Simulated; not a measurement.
Consider the substitution at a C–Si bond: `[SiH3]C#[C][GeH3]` + NH₃ → `NC#[C][GeH3]` + SiH₄.

Computed with an electronic-structure code on PBE0-D4/def2-TZVP structures; ΔE is electronic, products minus reactants. CBS: MP2 limit from def2 TZ/QZ plus the TZ coupled-cluster correction, frozen cores. This one scheme is used for every species. Functionals use def2-TZVPP. For Ge outer-core shells are correlated without core-valence functions, which leaves a few kJ/mol of doubt a bond. Scalar relativity is left out up to krypton. One conformer a species, not always the lowest.

```
        level  ΔE (eV)
       PBE-D4     0.74
MP2/CBS(def2)     1.02
```

(1) What does CCSD(T)/CBS give? (Estimate.)

Largest T1 diagnostic among the species: 0.013.

Answers

(1) The calculation gave: +0.98 eV. The listed levels differ from it by -0.24, 0.04 eV.

Leaving LDA and LC-ωPBE aside and taking each functional with its dispersion term where it has one, the values, not all of them listed here, spread over 0.13 eV, from PBE-D4 to B2PLYP. LDA lies −0.15 eV from PBE without D4. At CCSD(T), def2-SVP lies −0.30 eV from the extrapolated value and def2-TZVPP −0.05 eV.

CCSD(T)/CBS has its own doubt, a few kJ/mol and more with outer-core shells, so smaller differences from it don't rank the levels.

Wall-clock times of runs on species here (4 to 10 atoms): PBE0-D4/def2-TZVPP single point (4 runs), 0.45 to 3.4 s each; PBE0-D4/def2-TZVP vibrational analysis (4 runs), 7.5 s to 2.7 min each. They ran on 2 to 4 threads of various AMD EPYC and Arm Neoverse processors (where recorded). Some hosts were shared with other jobs. The program was a development build.
